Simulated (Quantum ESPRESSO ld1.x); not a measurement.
Question: The mean radii <r> (bohr) of the occupied orbitals of an atom or ion are listed with their occupations. Calculated with ld1.x of Quantum ESPRESSO 7.5: Dirac Kohn-Sham, BLYP, spin-unpolarised, spherical densities, point nucleus.

orbital  occ.      <r>
1s1/2       2  0.01552
2s1/2       2  0.06448
2p1/2       2  0.05275
2p3/2       4  0.06187
3s1/2       2   0.1646
3p1/2       2   0.1550
3p3/2       4   0.1703
3d3/2       4   0.1471
3d5/2       6   0.1517

Name the element and its charge. Open shells, if any, are shared by 2j + 1.

Answer: Z = 84, polonium, charge +56: Po56+ in [Ar] 3d10. The 1s radius gives Z: for a bare nucleus <r> = (2 gamma + 1)/(2Z) with gamma = sqrt(1 - (Z/c)^2), 0.01536 bohr for Z = 84, and screening makes it slightly larger (0.01552 here). The occupations add up to 28, and the charge is Z minus that.

Timing: the calculation behind this needed 1.3 s (wall time) on one thread (processor not recorded).
